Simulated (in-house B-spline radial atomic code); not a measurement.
Orbital energies and mean radii along the 35-electron series, configuration [Ar] 3d10 4s2 4p5. The effective charge is n√(-2ε), a non-relativistic measure. Computed with a B-spline radial code for spherical atoms: non-relativistic Hartree-Fock, average of the configuration, point nuclei.

This level leaves out relativity, spin-orbit splitting included, which matters for heavy ions.

| ion | Z | energy of 4p (Eh) | mean radius of 4p (bohr) | energy of 3s (Eh) | mean radius of 3s (bohr) | energy of 2p (Eh) | mean radius of 2p (bohr) | energy of 3p (Eh) | mean radius of 3p (bohr) | effective charge of 4p |
| --- | --- | --- | --- | --- | --- | --- | --- | --- | --- | --- |
| Lr68+ | 103 | -181.51 | 0.27631 | -370.99 | 0.14729 | -973.08 | 0.051407 | -359.26 | 0.13923 | 76.213 |
| Rf69+ | 104 | ? | ? | ? | ? | ? | ? | ? | ? | ? |
| Db70+ | 105 | -191.25 | 0.26977 | -389.44 | 0.14415 | -1017.54 | 0.050374 | -377.43 | 0.1362 | 78.23 |
| Sg71+ | 106 | ? | ? | ? | ? | ? | ? | ? | ? | ? |
| Bh72+ | 107 | -201.23 | 0.26355 | -408.34 | 0.14113 | -1063 | 0.049382 | -396.05 | 0.13329 | 80.246 |
| Hs73+ | 108 | -206.32 | 0.26054 | -417.95 | 0.13967 | -1086.11 | 0.0489 | -405.52 | 0.13189 | 81.254 |
| Mt74+ | 109 | -211.47 | 0.2576 | -427.68 | 0.13824 | -1109.47 | 0.048428 | -415.11 | 0.13051 | 82.261 |

(1) Fill in the row of Rf69+.

(2) Fill in the row of Sg71+.

(3) How does the screening of 4p change?

Results:

(1) energy of 4p (Eh): -186.35; mean radius of 4p (bohr): 0.273; energy of 3s (Eh): -380.16; mean radius of 3s (bohr): 0.1457; energy of 2p (Eh): -995.19; mean radius of 2p (bohr): 0.050885; energy of 3p (Eh): -368.29; mean radius of 3p (bohr): 0.1377; effective charge of 4p: 77.222.

(2) energy of 4p (Eh): -196.21; mean radius of 4p (bohr): 0.26662; energy of 3s (Eh): -398.83; mean radius of 3s (bohr): 0.14262; energy of 2p (Eh): -1040.15; mean radius of 2p (bohr): 0.049873; energy of 3p (Eh): -386.68; mean radius of 3p (bohr): 0.13473; effective charge of 4p: 79.238.

(3) Z less the effective charge goes from 26.79 at Z = 103 to 26.74 at Z = 109.

Run times: 7 timed runs behind this needed 0.04 to 0.07 s of wall time each (median 0.07 s), on one thread (processor not recorded).
